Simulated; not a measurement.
The seaborgium ion Sg+, 105 electrons, occupied as [Rn] 5f14 6d3 7s2. Method: Dirac Kohn-Sham, PBEsol, spin-unpolarised, spherical densities, finite nucleus; open shells are shared between the two j in proportion to 2j + 1; Fermi nuclear charge, rms radius 5.97 fm (estimated from 0.836 A^(1/3) + 0.57 fm); computed with a radial shooting solver on a logarithmic mesh with Libxc functionals.

Radial electron density D(r) = 4 pi r^2 rho(r):

r (bohr)  D(r) (e/bohr)
0.001648          86.30
0.001934          99.74
0.002251          113.3
0.002642          127.9
0.003076          141.7
0.003609          155.3
0.004202          166.6
0.004931          175.6
0.00574           180.8
0.006736          182.0
0.007842          179.2
0.009203          172.7
0.01071           164.9
0.01257           157.8
0.01475           154.9
0.01718           158.6
0.02016           170.0
0.02346           185.8
0.02754           202.4
0.03206           211.5
0.03762           209.3
0.04379           196.8
0.05139           180.9
0.05983           174.4
0.07021           183.5
0.08174           201.7
0.09592           213.2
0.1117            202.7
0.131             172.9
0.1525            148.2
0.179             145.4
0.2084            158.6
0.2446            161.6
0.2847            138.2
0.3341            98.69
0.3921            70.20
0.4565            62.44
0.5357            62.96
0.6236            59.09
0.7318            48.45
0.8519            36.93
0.9997            26.84
1.164             19.36
1.366             13.10
1.59              8.613
1.866             5.454
2.172             3.631
2.549             2.420
2.968             1.577
3.482            0.8854
4.054            0.4277
4.758            0.1591
5.539           0.04894
6.5             0.01053
7.566          0.001762
8.879         0.0001822

D(r) has 5 maxima, at r = 0.00647, 0.0339, 0.0967, 0.231, 0.527 bohr, and minima at 0.0146, 0.0594, 0.168, 0.468 bohr, inside which lie 2.18, 10.65, 30.36, 63.85 electrons.

Timing: the run behind this took 0.18 s on one thread (processor not recorded).
